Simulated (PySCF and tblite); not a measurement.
Values are calculated unless marked as measured or tabulated.
5 regioisomers of C₅H₄N₂S:

```tsv
isomer	SMILES
A	[CH3:1][c:2]1[cH:3][c:4]([C:5]#[N:6])[s:7][n:8]1
B	[CH3:1][c:2]1[s:3][n:4][cH:5][c:6]1[C:7]#[N:8]
C	[CH3:1][c:2]1[cH:3][n:4][s:5][c:6]1[C:7]#[N:8]
D	[CH3:1][c:2]1[cH:3][s:4][n:5][c:6]1[C:7]#[N:8]
E	[CH3:1][c:2]1[cH:3][c:4]([C:5]#[N:6])[n:7][s:8]1
```

Protocol: conformer search, at most 3 conformers an isomer, GFN2-xTB geometries, energies PBE0/def2-SVP (IEF-PCM, methanol) (D3(BJ) added where defined), GIAO shieldings WP04/pcSseg-1 (IEF-PCM, methanol), weights at 298.15 K with GFN2-xTB thermal terms. Programs: PySCF with density fitting and tblite.

What shifts does each isomer give (ppm)?


A: ¹H (against TMS): 7.78 (H3, 1H), 2.87 (H1, 3H). ¹³C (against TMS): 177.1 (C2), 146.8 (C4), 142.8 (C3), 118.4 (C5), 23.5 (C1).

B: ¹H (against TMS): 8.41 (H5, 1H), 3.05 (H1, 3H). ¹³C (against TMS): 202.5 (C2), 166.3 (C5), 119.4 (C7), 111.9 (C6), 19.2 (C1).

C: ¹H (against TMS): 8.48 (H3, 1H), 2.80 (H1, 3H). ¹³C (against TMS): 166.3 (C3), 157.7 (C2), 141.6 (C6), 118.5 (C7), 17.4 (C1).

D: ¹H (against TMS): 8.56 (H3, 1H), 2.75 (H1, 3H). ¹³C (against TMS): 164.2 (C3), 152.4 (C2), 146.0 (C6), 118.8 (C7), 16.7 (C1).

E: ¹H (against TMS): 7.62 (H3, 1H), 2.92 (H1, 3H). ¹³C (against TMS): 190.2 (C2), 144.1 (C4), 137.0 (C3), 119.2 (C5), 18.7 (C1).

Shifts are unscaled: against experiment ¹³C can be off by 15 ppm or more and ¹H by 0.8 ppm.

The run behind this (12 atoms in its input) took 3 min of wall time on one thread of Arm Neoverse V1, with a peak memory of 0.84 GiB. The host was shared, so the time is rough.
